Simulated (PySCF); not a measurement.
Which is lower?

The two ends of one reaction step of C$_{2}$H$_{8}$AlN, singlet (PBE0-D4/def2-TZVP).

A:

Al1  (0.235, 0.006, 1.576)
C2  (1.701, 1.347, -1.109)
N3  (-0.990, -0.829, 0.934)
C4  (-2.046, -1.546, 0.343)
H5  (0.819, 0.703, -1.090)
H6  (1.380, 0.774, 2.301)
H7  (2.556, 0.824, -0.680)
H8  (1.510, 2.261, -0.545)
H9  (1.924, 1.606, -2.144)
H10  (-2.728, -0.893, -0.222)
H11  (-2.660, -2.071, 1.089)
H12  (-1.688, -2.309, -0.363)
(Å)

B:

```xyz
12
angstrom
Al 0.5476 0.3164 0.5834
C 1.9161 1.3875 -0.3023
N -0.7132 -0.4700 -0.3814
C -1.8071 -1.2975 0.0784
H -0.7203 -0.3614 -1.3850
H 0.4681 0.0834 2.1526
H 2.9178 0.9979 -0.0940
H 1.9034 2.4203 0.0603
H 1.7906 1.4159 -1.3878
H -2.7873 -0.8751 -0.1741
H -1.7668 -1.3908 1.1664
H -1.7675 -2.3127 -0.3352
```

Program: PySCF 2.14 with density fitting (its default auxiliary sets; JK sets also for MP2 and CCSD(T)). Basis: def2-TZVPP. Cores are frozen in the correlated methods. B3LYP uses VWN-RPA correlation.

Q: Which structure is lower at CCSD(T), and by how much? (Judge from chemistry; the value comes from the calculation.)

A: By the calculation: B, by 2.475 eV (electronic energy, against the other). By their contacts, A is a complex of CH₄AlN ([CH3][N][AlH]) + CH₄ and B is C₂H₈AlN ([CH3][NH][AlH][CH3]).

All methods give the same order:

```json
{"method": "SPW92", "E(B) − E(A) (eV)": "-2.502"}
{"method": "PBE-D4", "E(B) − E(A) (eV)": "-2.334"}
{"method": "r2SCAN-D4", "E(B) − E(A) (eV)": "-2.491"}
{"method": "PBE0-D4", "E(B) − E(A) (eV)": "-2.566"}
{"method": "B3LYP-D4", "E(B) − E(A) (eV)": "-2.411"}
{"method": "BHLYP-D4", "E(B) − E(A) (eV)": "-2.653"}
{"method": "wB97M-V", "E(B) − E(A) (eV)": "-2.574"}
{"method": "HF", "E(B) − E(A) (eV)": "-2.787"}
{"method": "MP2", "E(B) − E(A) (eV)": "-2.406"}
{"method": "CCSD", "E(B) − E(A) (eV)": "-2.569"}
{"method": "CCSD(T)", "E(B) − E(A) (eV)": "-2.475"}
```

No T1 diagnostic of these runs exceeds 0.018.

Labels in which every atom is bracketed show which atoms are joined, not bond orders.

For scale, one of the runs: CCSD(T)/def2-TZVPP, 247 basis functions, launched by `OMP_NUM_THREADS=4 python run.py`. Hardware: 4 CPU threads of an Intel Xeon, shared host. Wall time 28 min; peak host memory 4.7 GiB.
